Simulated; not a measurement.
H6InN (SMILES N.[InH3]) moved off its minimum; all values from the program, cores frozen in correlated methods. Elements past Kr take the def2 small-core potentials, without spin–orbit coupling.
(charge 0, multiplicity 1)
```xyz
8

In    -0.3953    -0.0726     0.2249
H      0.4748    -0.7951     1.7543
H     -0.6409     1.5983     0.4912
H     -1.1922    -1.0268    -0.8532
N      1.6369     0.2468    -1.2107
H      1.2981     0.6353    -2.1244
H      2.1416    -0.6715    -1.4165
H      2.3376     0.7757    -0.7753
```

Forces at B3LYP/def2-TZVPP (eV/Å):

```json
[
 {"atom": "In1", "Fx": "1.423", "Fy": "0.025", "Fz": "1.776"},
 {"atom": "H2", "Fx": "-0.544", "Fy": "0.318", "Fz": "-1.074"},
 {"atom": "H3", "Fx": "-0.148", "Fy": "0.363", "Fz": "-0.085"},
 {"atom": "H4", "Fx": "-0.556", "Fy": "-0.670", "Fz": "-0.724"},
 {"atom": "N5", "Fx": "-0.669", "Fy": "-2.731", "Fz": "-1.828"},
 {"atom": "H6", "Fx": "0.843", "Fy": "-0.274", "Fz": "1.310"},
 {"atom": "H7", "Fx": "-1.219", "Fy": "1.494", "Fz": "0.177"},
 {"atom": "H8", "Fx": "0.870", "Fy": "1.475", "Fz": "0.448"}
]
```

**Question.** Give the forces (eV/Å), the total energy and the dipole at CCSD(T)/def2-TZVPPD.

**Answer.** 
```csv
atom,Fx,Fy,Fz
In1,1.643,0.004,1.842
H2,-0.465,0.245,-0.942
H3,-0.209,0.672,-0.056
H4,-0.755,-0.881,-0.981
N5,-0.837,-2.775,-1.718
H6,0.883,-0.269,1.277
H7,-1.193,1.502,0.151
H8,0.934,1.503,0.429
```
Energy -247.5192 hartree, dipole 4.58 D.
